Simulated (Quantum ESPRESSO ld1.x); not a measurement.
Question: These are the eigenvalues of the occupied orbitals of an atom or ion with whole-number occupations (Ry). Method: non-relativistic Kohn-Sham, LDA (Slater exchange, Perdew-Zunger correlation), spin-unpolarised, spherical densities, point nucleus; computed with ld1.x of Quantum ESPRESSO 7.5.

1s: -8783.17
2s: -1556.35
2p: -1510.66
3s: -409.138
3p: -386.298
3d: -343.479
4s: -113.598
4p: -102.730
4d: -82.3424
4f: -53.8313
5s: -31.1042
5p: -26.6260
5d: -18.6220
6s: -9.65152
5f: -8.89092
6p: -8.17287

Which element is it, and in what charge state? The configuration may be excited.

Answer: Z = 100, fermium, charge +7: Fm7+ in [Rn] 5f7. The list shows which subshells hold electrons but not how many an open one holds; the 1s level, -4391.6 hartree, gives Z - s = 93.7 by -(Z - s)^2/2, which with screening narrows Z to a few neighbours, and the depths of the outer levels then fix element, charge and occupations together.

Cost: the calculation behind this took 0.62 s of wall time on one thread (processor not recorded).
